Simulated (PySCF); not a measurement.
Molecule: `C[C@@H]1CC=C1S(=O)(=O)O`, C₅H₈O₃S.

Bonds (- single, = double, # triple, : aromatic): C1-C2, C2-C3, C3-C4, C4=C5, C5-S6, S6=O7, S6=O8, S6-O9, C5-C2. C1 carries H10, H11, H12; C2 carries H13; C3 carries H14, H15; C4 carries H16; O9 carries H17. Stereochemistry as in C[C@@H]1CC=C1S(=O)(=O)O. H14 is cis to C1 on the ring; H15 is trans to C1 on the ring.

Frames of a GFN2-xTB Langevin trajectory at 400 K; GIAO PBE0/pcSseg-1 shieldings in PySCF 2.14, gas phase, non-relativistic; equivalent atoms averaged within each frame.

Shifts are taken against calculated references (same method and geometry level): 13C (186.93 ppm) and 1H (31.72 ppm) vs TMS; CS2 for 33S (503.73 ppm); H2O for 17O (336.08 ppm). The references are static minima.

How do the shifts (ppm) fluctuate along the trajectory?

Results:


```tsv
time (fs)	C5	C4	C2	C3	C1	S6	O7	O8	O9	H16
250	153.4	152.0	57.4	38.0	23.4	329	300.9	239.2	206.0	6.63
425	153.4	149.9	50.3	48.7	22.7	302	224.5	235.4	247.3	7.03
625	164.4	153.3	51.8	38.0	28.1	319	257.6	253.3	247.8	6.89
800	181.2	147.3	51.4	39.7	37.2	334	266.9	273.9	234.4	6.17
1000	147.9	157.1	46.2	39.2	19.3	335	300.0	239.7	276.7	7.68
mean of frames	160.1	151.9	51.4	40.7	26.1	324	270.0	248.3	242.4	6.88
standard deviation	13.3	3.7	4.0	4.5	6.9	14	32.0	15.8	25.6	0.55
```

5 frames give an uncertainty of the mean of about the standard deviation over 2.2 at best, since frames this close in time may not be independent; classical motion lacks zero-point vibration, and the reference would need the same averaging.

Cost: 5 timed runs behind this (PBE0/pcSseg-1 NMR shielding; inputs of 17 atoms) needed 59 to 61 s of wall time each (median 60 s), on one thread of Arm Neoverse N1. The hosts were shared with other jobs.
